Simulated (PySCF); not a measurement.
Excitations are Tamm–Dancoff values on a coarser integration grid. The basis has no diffuse functions, so Rydberg states are missing or too high.

Z-matrix (Å, degrees):
```
B
O 1 1.3600
H 2 0.9591 1 111.63
O 1 1.3668 2 116.48 3 -180.00
H 4 0.9566 1 115.33 2 -179.99
O 1 1.3763 2 118.30 3 0.00
H 6 0.9572 1 115.82 2 -179.99
```
Charge 0, multiplicity 1. This is a planar conformer of boric acid with one O–H turned the opposite way to the other two, not the lowest, threefold-symmetric (C3h) one.

Problem. Give the LUMO, S1–T1 gap (TDA), HOMO, HOMO–LUMO gap, dipole moment, T1 excitation (TDA), total energy and S1 excitation (TDA) at the level TPSSh-D3(BJ)/def2-TZVP // PBE0-D3(BJ)/def2-TZVP (PySCF).

Solution. 
The LUMO is -0.15 eV and the S1–T1 gap (TDA) comes out as 0.17 eV. The HOMO is -8.20 eV, the HOMO–LUMO gap comes out as 8.05 eV and the dipole moment is 2.98 D. The T1 excitation (TDA) is 7.35 eV. The total energy is -6873.46 eV. The S1 excitation (TDA) is 7.52 eV.
